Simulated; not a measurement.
A geometry optimisation was started from the structure below. W(O)3, multiplicity 3.

```xyz
4

W     -0.0086    -0.0019    -0.0015
O      1.5572    -0.3505    -0.7103
O     -0.5423    -0.8366     1.4139
O     -1.0063     1.1890    -0.7021
```
Charge 0, spin multiplicity 3.

Question: Where does a relaxation with PBE0/def2-TZVP with def2 ECPs, unrestricted take it?

Answer: After 9 energy evaluations the energy has fallen by 0.340 eV and the intended bonds are there, in a shape that is pyramidal, angles summing to 346°. The end point (Cs): minimum.

Final geometry:
```xyz
4

W     -0.1511    -0.1932    -0.1513
O      1.6665    -0.3059    -0.6777
O     -0.5252    -0.7248     1.4262
O     -0.9903     1.2238    -0.5973
```

At this level the state lies 1.54 eV above the end found at multiplicity 1. At the end point <S²> = 2.01. Spin–orbit coupling is left out, which matters for heavy atoms. Bonds are judged by distance (1.2 times the sum of covalent radii, 1.32 for bridging hydrogen, 1.5 where pieces are held stiffly; atoms across a flat four-ring of two O, N, S or halogen bridges, and doubly bridged s-block atoms, are not joined).
